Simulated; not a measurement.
A set of 12 reactions (ligand exchange), with CCSD(T)/CBS values in kJ/mol:

```tsv
reaction	ΔE
`OC(=[Se])O[SiH3]` + `OB(O)Cl` → `OB(Cl)O[SiH3]` + `OC(O)=[Se]`	-3.5
`[SiH3][As]1C[SiH2]1` + `CBS` → `CBS[SiH3]` + `C1[SiH2][AsH]1`	-9.3
`[CH3][AlH][SiH2][SnH3]` + `[SiH3]N[SiH3]` → `[CH3][AlH][N]([SiH3])[SiH3]` + `[SiH3][SnH3]`	-96.6
`[SiH3][SiH2][SeH]` + PH₃ → `P[SiH2][SeH]` + SiH₄	-20.1
`[NH2][Mg][F]` + `O[SiH3]` → `[F][Mg][O][SiH3]` + NH₃	-101.3
`[NH2][Al]([Br])[Br]` + HCl → `[NH2][Al]([Cl])[Br]` + HBr	1.3
`C[SiH2]/N=C/F` + `BNC` → `BN(C)[SiH2]C` + `N=CF`	13.0
`[OH][Al]([SH])[CH2]F` + NH₃ → `[NH2][Al]([SH])[CH2]F` + H₂O	37.6
`C[O][Mg][O]C` + H₂S → `C[O][Mg][SH]` + CH₃OH	-16.4
`F[CH2][GaH][SiH2]Cl` + NH₃ → `[NH2][GaH][CH2]F` + `[SiH3]Cl`	-39.9
`[F][GeH]([F])[O][SiH3]` + `O[SiH](Cl)Cl` → `[SiH3]O[SiH](Cl)Cl` + `[OH][GeH]([F])[F]`	-6.4
`C[SiH2][Te][SiH3]` + `[OH][GeH2][OH]` → `[OH][GeH2][O][SiH3]` + `C[SiH2][TeH]`	-38.6
```

Isolated molecules relaxed with PBE0-D4/def2-TZVP; ΔE leaves out vibrations. CBS: MP2 limit from def2 TZ/QZ plus the TZ coupled-cluster correction, frozen cores. This one scheme is used for every species. DFT in def2-TZVPP. B3LYP here is the variant with VWN-RPA as its local correlation; programs differ in this. def2 core potentials past Kr. For As, Br, Ga, Ge, Mg, Se, Sn, Te outer-core shells are correlated without core-valence functions, which leaves a few kJ/mol of doubt a bond. Scalar relativity is left out up to krypton. One conformer a species, not always the lowest.

Task: Give the mean, mean absolute and largest difference (level minus CCSD(T)/CBS, kJ/mol) for: PBE-D4, r2SCAN-D4, B3LYP-D4, ωB97X-V, ωB97M-V, B2PLYP, PBE, B3LYP, MP2/def2-TZVPP, CCSD/def2-TZVPP, CCSD(T)/def2-TZVPP, SCS-MP2/def2-QZVPP, HF/CBS(def2), MP2/CBS(def2). (Best estimate.)

Result: Computed: 
```json
{"level": "PBE-D4", "mean": "5.8", "mean absolute": "7.4", "largest": "18.0"}
{"level": "r2SCAN-D4", "mean": "1.3", "mean absolute": "2.8", "largest": "7.0"}
{"level": "B3LYP-D4", "mean": "0.9", "mean absolute": "3.3", "largest": "7.1"}
{"level": "ωB97X-V", "mean": "0.3", "mean absolute": "2.6", "largest": "6.0"}
{"level": "ωB97M-V", "mean": "-0.3", "mean absolute": "2.9", "largest": "7.8"}
{"level": "B2PLYP", "mean": "0.0", "mean absolute": "3.5", "largest": "8.4"}
{"level": "PBE", "mean": "6.1", "mean absolute": "7.9", "largest": "21.0"}
{"level": "B3LYP", "mean": "1.3", "mean absolute": "5.6", "largest": "13.2"}
{"level": "MP2/def2-TZVPP", "mean": "-0.8", "mean absolute": "2.6", "largest": "-9.1"}
{"level": "CCSD/def2-TZVPP", "mean": "-0.8", "mean absolute": "2.4", "largest": "-10.6"}
{"level": "CCSD(T)/def2-TZVPP", "mean": "-0.3", "mean absolute": "1.7", "largest": "-6.4"}
{"level": "SCS-MP2/def2-QZVPP", "mean": "-1.9", "mean absolute": "3.5", "largest": "-8.4"}
{"level": "HF/CBS(def2)", "mean": "-5.2", "mean absolute": "8.3", "largest": "-30.1"}
{"level": "MP2/CBS(def2)", "mean": "-0.5", "mean absolute": "3.0", "largest": "-7.5"}
```

The largest T1 diagnostic in the set is 0.016, for `OC(=[Se])O[SiH3]` (customary mark 0.02).

CCSD(T)/CBS is a level of theory with its own doubt, and the functionals carry their triple-zeta basis error, so these figures describe this set and don't rank the functionals.

Wall-clock times of runs on species here (2 to 15 atoms): PBE-D4/def2-TZVPP single point (46 runs), 0.2 to 11 s each on 2 to 4 threads, plus one NVIDIA H100 GPU for one of the runs; B3LYP-D4/def2-TZVPP single point (46 runs), 0.25 to 18 s each on 2 to 4 threads, plus one NVIDIA H100 GPU for one of the runs; wB97X-V/def2-TZVPP single point (46 runs), 0.45 to 28 s each on 2 to 4 threads, plus one NVIDIA H100 GPU for one of the runs; CCSD(T)/def2-QZVPP single point (12 runs), 0.95 s to 5.7 min each on 2 threads, plus one NVIDIA H100 GPU for 2 of the runs; PBE0-D4/def2-TZVP relaxation (46 runs), 0.6 s to 2 min each on 2 to 4 threads, plus one NVIDIA H100 GPU for one of the runs; PBE0-D4/def2-TZVP vibrational analysis (38 runs), 0.8 s to 4.7 min each on 2 to 4 threads. They ran on various AMD EPYC, Arm Neoverse and Intel Xeon processors (where recorded). Some hosts and some GPUs were shared, so the times are rough. The program was a development build.
